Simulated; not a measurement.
Relaxation of Mn(bpy)Br2 (C₁₀H₈Br₂MnN₂) (charge 0, sextet) with UKS PBE-D4/def2-SVP.

Positions (Å) and forces (eV/Å) at steps 15, 16, 17 of 17:

```xyz
23
step=15 energy=-184824.4659 eV rejected
Mn   -2.041   -0.003   -1.440   -0.075    0.002   -0.065
N    -1.418   -0.123    0.613   -0.703   -0.201   -0.286
C    -2.273   -0.086    1.648   -0.386    0.069   -0.517
C    -1.860    0.074    2.956   -0.296    0.099    0.448
C    -0.501    0.231    3.186    0.580   -0.293    0.039
C     0.394    0.175    2.114   -0.097    0.175    0.596
C    -0.098   -0.001    0.828    0.094    0.036   -0.182
C     0.748   -0.021   -0.371   -0.091    0.082    0.126
C     2.128   -0.168   -0.335    0.491   -0.190   -0.301
C     2.839   -0.217   -1.537    0.209    0.069    0.505
C     2.164   -0.089   -2.742    0.298    0.381   -0.397
C     0.799    0.132   -2.694   -0.651   -0.842   -0.138
N     0.104    0.118   -1.543   -0.424    0.408   -0.536
H    -3.337   -0.134    1.401   -0.281   -0.093   -0.173
H    -2.591    0.104    3.776   -0.018   -0.018   -0.016
H    -0.137    0.342    4.202    0.259    0.180    0.459
H     1.455    0.314    2.269    0.570    0.058    0.191
H     2.631   -0.301    0.615    0.354   -0.047    0.447
H     3.918   -0.341   -1.533    0.504   -0.143    0.085
H     2.693   -0.114   -3.705   -0.014   -0.029   -0.021
H     0.205    0.124   -3.614   -0.224    0.301   -0.186
Br   -3.483    1.882   -1.245   -0.071    0.074   -0.006
Br   -2.339   -1.898   -2.849   -0.028   -0.080   -0.076
23
step=16 energy=-184824.6088 eV
Mn   -2.062   -0.005   -1.456    0.012    0.003    0.010
N    -1.429   -0.116    0.614   -0.043   -0.015   -0.017
C    -2.291   -0.063    1.648    0.031    0.002    0.014
C    -1.862    0.089    2.970   -0.019   -0.003   -0.002
C    -0.486    0.221    3.220    0.007    0.001    0.000
C     0.407    0.194    2.144   -0.006    0.001   -0.006
C    -0.094    0.018    0.840    0.022    0.011   -0.013
C     0.760   -0.018   -0.370   -0.006   -0.009    0.024
C     2.157   -0.190   -0.333   -0.009   -0.001   -0.003
C     2.873   -0.215   -1.535    0.002    0.000    0.007
C     2.176   -0.088   -2.748   -0.008    0.003   -0.017
C     0.786    0.059   -2.710    0.025   -0.001    0.024
N     0.100    0.111   -1.552   -0.029    0.013   -0.035
H    -3.361   -0.127    1.391    0.021    0.000   -0.024
H    -2.599    0.113    3.785    0.005    0.000    0.007
H    -0.114    0.359    4.246    0.003    0.000    0.000
H     1.483    0.332    2.312    0.005    0.000    0.003
H     2.676   -0.324    0.625    0.004   -0.001    0.003
H     3.964   -0.349   -1.527    0.001   -0.001    0.003
H     2.698   -0.111   -3.716    0.008   -0.001    0.003
H     0.187    0.120   -3.633   -0.017   -0.001    0.028
Br   -3.608    1.803   -1.227   -0.007    0.016   -0.001
Br   -2.362   -1.812   -2.989   -0.003   -0.018   -0.007
23
step=17 energy=-184824.6092 eV
Mn   -2.063   -0.004   -1.456   -0.003    0.000   -0.002
N    -1.429   -0.117    0.612   -0.019    0.003   -0.008
C    -2.290   -0.065    1.647    0.013    0.004    0.013
C    -1.863    0.086    2.969   -0.010   -0.003    0.000
C    -0.487    0.218    3.219    0.000    0.002    0.001
C     0.406    0.193    2.143   -0.002    0.000   -0.003
C    -0.095    0.018    0.839    0.010   -0.006   -0.001
C     0.759   -0.018   -0.370    0.001    0.006    0.009
C     2.156   -0.189   -0.334   -0.004    0.000    0.000
C     2.872   -0.213   -1.535    0.001   -0.001    0.000
C     2.175   -0.086   -2.749   -0.004    0.000   -0.009
C     0.785    0.061   -2.709    0.017   -0.001    0.008
N     0.099    0.113   -1.552   -0.012   -0.002   -0.014
H    -3.359   -0.128    1.388    0.004   -0.003   -0.010
H    -2.599    0.110    3.785    0.003    0.000    0.003
H    -0.114    0.356    4.245    0.001   -0.001    0.000
H     1.483    0.331    2.312    0.001    0.002    0.001
H     2.676   -0.322    0.625    0.001   -0.002    0.000
H     3.964   -0.347   -1.527    0.000    0.000    0.001
H     2.697   -0.109   -3.716    0.004    0.000    0.002
H     0.183    0.121   -3.630   -0.008    0.002    0.008
Br   -3.593    1.821   -1.238    0.005   -0.003    0.000
Br   -2.365   -1.831   -2.970    0.001    0.001    0.004
```

Time and hardware: the PBE-D4/def2-SVP relaxation behind this (23 atoms in its input) took 58 s (wall time) on one NVIDIA H100 GPU, with 2 threads of AMD EPYC 7R13. Launch command: `dft run in.yaml --threads 2 --pin off --events-out ev --progress --plain --max-ram 32768MiB --backend cuda --devices 0, --max-vram 18GiB`. The host and GPU were shared with other jobs. The program was a development build.
